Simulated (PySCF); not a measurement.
[Ra(NCS)]+ at several levels of theory

Computed with PySCF 2.14.0 (density fitting, no spin-orbit coupling) at the geometry relaxed with PBE0:

```xyz
4
[Ra(NCS)]+ (singlet)
Ra    0.0000    0.0000   -0.7130
N     0.0000    0.0000    1.7054
C     0.0000    0.0000    2.9150
S     0.0000    0.0000    4.4891
```

```
level                                                        basis    state  HOMO (eV)  gap (eV)  charge on Ra1 (e)  dipole about the centre of mass (D)  largest force component (eV/Å)
 PBE0     Ra CRENBL with ECP78, N def2-SVP, C def2-SVP, S def2-SVP  singlet      -9.54      3.28               1.56                                10.60                            0.01
 PBE0  Ra CRENBL with ECP78, N def2-TZVP, C def2-TZVP, S def2-TZVP  singlet      -9.62      3.36               1.66                                10.60                            0.69
 PBE0     Ra cc-pVDZ-X2C, N x2c-SVPall, C x2c-SVPall, S x2c-SVPall  singlet      -9.59      3.10               1.47                                10.49                            0.27
```

Charges are Mulliken's, which hang on the basis. The relaxation used the grid (50, 194), these runs (75, 302) or, all-electron (x2c bases, spin-free X2C Hamiltonian), (99, 590).

(1) Order these levels, in the first row's basis, by the HOMO–LUMO gap they give here, smallest first.
A. M06-L
B. BP86
C. CAM-B3LYP
D. HF

(2) And their other results?

## Answers

(1) B (1.94 eV), A (2.55 eV), C (4.86 eV), D (7.19 eV).

(2) 
```json
{"level": "M06-L", "state": "singlet", "HOMO (eV)": "-8.72", "gap (eV)": "2.55", "charge on Ra1 (e)": "1.58", "dipole about the centre of mass (D)": "10.66", "largest force component (eV/Å)": "0.41"}
{"level": "CAM-B3LYP", "state": "singlet", "HOMO (eV)": "-10.57", "gap (eV)": "4.86", "charge on Ra1 (e)": "1.56", "dipole about the centre of mass (D)": "10.94", "largest force component (eV/Å)": "0.53"}
{"level": "BP86", "state": "singlet", "HOMO (eV)": "-8.66", "gap (eV)": "1.94", "charge on Ra1 (e)": "1.48", "dipole about the centre of mass (D)": "9.75", "largest force component (eV/Å)": "1.38"}
{"level": "HF", "state": "singlet", "HOMO (eV)": "-11.72", "gap (eV)": "7.19", "charge on Ra1 (e)": "1.71", "dipole about the centre of mass (D)": "12.23", "largest force component (eV/Å)": "3.31"}
```

Cost: 7 timed runs behind this (inputs of 4 atoms) took 1.2 to 16 s of wall time each (median 3.2 s), on 2 threads of Arm Neoverse V1. The hosts were shared, so the times are rough.
